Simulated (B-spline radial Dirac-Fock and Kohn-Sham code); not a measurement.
These are calculated numbers from a radial atomic solver; the model is ΔSCF Dirac-Fock with Breit, self-energy and vacuum polarisation, finite nucleus, configuration average. Free neutral atoms.

**Question.** Order these X-ray lines by photon energy, lowest first.
A. W Lβ15
B. Er Lγ2
C. U Lγ2
D. Fm Lβ3
E. Am Lβ6
F. Os Lγ2

**Answer.** B (9387.0 eV), A (9945.7 eV), F (12421.1 eV), E (16882.0 eV), C (20481.6 eV), D (22169.4 eV).
